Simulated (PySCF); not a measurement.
A side-by-side comparison of computed properties.

First species: C7H13P.
SMILES: `CCCCP1C=C1C`

Second species: C₇H₁₃P.
Geometry (GFN2-xTB, Å), atoms numbered from 1 in this order:
```
atom  x, y, z in Å
C1     4.3888    0.2560   -0.5607
C2     3.1211   -0.5000   -0.7610
C3     1.9240   -0.0863   -0.3517
P4     0.4217   -1.0512   -0.6258
C5    -0.7157   -0.0479    0.0873
C6    -2.1717   -0.3798    0.1425
C7    -2.9820    0.6859   -0.6000
C8    -2.6330   -0.4797    1.5987
H9     4.2089    1.1912   -0.0350
H10    5.0950   -0.3433    0.0140
H11    4.8527    0.4738   -1.5229
H12    3.2146   -1.4469   -1.2780
H13    1.8221    0.8604    0.1672
H14   -0.4324    0.8944    0.5435
H15   -2.3344   -1.3474   -0.3452
H16   -4.0418    0.4416   -0.5741
H17   -2.6645    0.7465   -1.6388
H18   -2.8414    1.6613   -0.1379
H19   -3.6896   -0.7341    1.6441
H20   -2.0672   -1.2469    2.1228
H21   -2.4842    0.4692    2.1104
```

Levels: PBE0/pcSseg-1 for dipole moment, HOMO energy, LUMO energy and HOMO–LUMO gap; GFN2-xTB for rotational constant A and rotational constant C. Geometries: GFN2-xTB. Each structure is a single optimised conformer of the isolated species, non-relativistic unless stated. Electronic properties by PySCF.

The conformers computed, where there is a choice (atom-mapped SMILES and torsion angles):
- `[CH3:1][CH2:2][CH2:3][CH2:4][P:5]1[CH:6]=[C:7]1[CH3:8]`: C1–C2–C3–C4 -64°, C2–C3–C4–P5 81°, C3–C4–P5–C6 49°
- `[CH3:1]/[CH:2]=[CH:3]/[P:4]=[CH:5]/[CH:6]([CH3:7])[CH3:8]`: C2–C3–P4–C5 180°, P4–C5–C6–C7 -119°

Values for the first species:

```
Dipole moment         : 1.80 D
HOMO energy           : -6.24 eV
LUMO energy           : 0.13 eV
HOMO–LUMO gap         : 6.37 eV
Rotational constant A : 3.620 GHz
Rotational constant C : 0.865 GHz
```

(1) Estimate the same properties for the second species, and the change in each.

## Answers

(1) 
```csv
property,first,second,second less first
dipole moment,1.80 D,1.19 D,-0.61 D
HOMO energy,-6.24 eV,-6.42 eV,-0.18 eV
LUMO energy,0.13 eV,-1.37 eV,-1.50 eV
HOMO–LUMO gap,6.37 eV,5.05 eV,-1.32 eV
rotational constant A,3.620 GHz,4.852 GHz,+1.232 GHz
rotational constant C,0.865 GHz,0.584 GHz,-0.281 GHz
```

On the first: A dipole of 1.80 D is allowed in C1, and pure rotational transitions are dipole-allowed. The dipole equals about 6.0 × 10⁻³⁰ C·m (1 D = 3.33564 × 10⁻³⁰ C·m).

On the second: The dipole equals about 4.0 × 10⁻³⁰ C·m (1 D = 3.33564 × 10⁻³⁰ C·m). A dipole of 1.19 D is allowed in Cs, and pure rotational transitions are dipole-allowed.

Two timed runs behind this (PBE0/pcSseg-1 NMR shielding; inputs of 21 atoms) needed 2.3 min of wall time each, on one thread (processor not recorded).
